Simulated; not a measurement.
Reaction (hydrogenolysis of the Si–C bond): `BC[SiH2]S` + H₂ → `[SiH3]S` + `BC`

Gas-phase electronic energies from the program, PBE0-D4/def2-TZVP geometries. CCSD(T)/CBS is the MP2 limit (def2-TZVPP, def2-QZVPP) plus CCSD(T) − MP2 in def2-TZVPP, frozen cores. This one scheme is used for every species. Functionals use def2-TZVPP. One conformer a species, not always the lowest.

```csv
level,ΔE (kJ/mol)
BLYP-D4,-0.4
PBE,-4.5
RPA@PBE/def2-TZVPP,-5.2
MP2/def2-TZVPP,4.7
```

What does CCSD(T)/CBS give? (Best estimate.)

The calculation gave: -0.4 kJ/mol. The listed levels differ from it by 0.0, -4.1, -4.8, 5.1 kJ/mol.

What do rigid-rotor, harmonic-oscillator terms from PBE0-D4/def2-TZVP frequencies (298.15 K, 1 bar) make of the CCSD(T)/CBS value? (Best estimate.)

The program gave: ΔZPE = +13.3 kJ/mol, ΔH = +8.9 kJ/mol, ΔS = 42 J/(mol·K), ΔG = -3.5 kJ/mol. Modes under 50 cm⁻¹ make the entropy rough.

Largest T1 diagnostic among the species: 0.011.

The D4 term adds +12.3 kJ/mol with B3LYP and +6.9 kJ/mol with PBE0; it sums over pairs of atoms, weighted by their polarisabilities, and B3LYP, whose exchange is more repulsive, gets the larger term. From PBE to PBE0 (25 % exact exchange), in def2-TZVPP and without D4, ΔE moves by −3.3 kJ/mol.

B3LYP here is the variant with VWN-RPA as its local correlation; programs differ in this.

CCSD(T)/CBS has its own doubt, a few kJ/mol and more with outer-core shells, so smaller differences from it don't rank the levels.

Wall times of runs on species here (2 to 11 atoms): BLYP-D4/def2-TZVPP single point (4 runs), 0.1 to 3.5 s each; PBE0-D4/def2-TZVP vibrational analysis (4 runs), 0.15 s to 3.4 min each. They ran on 2 threads of Arm Neoverse V1 (where recorded). Some hosts were shared with other jobs. The program was a development build.
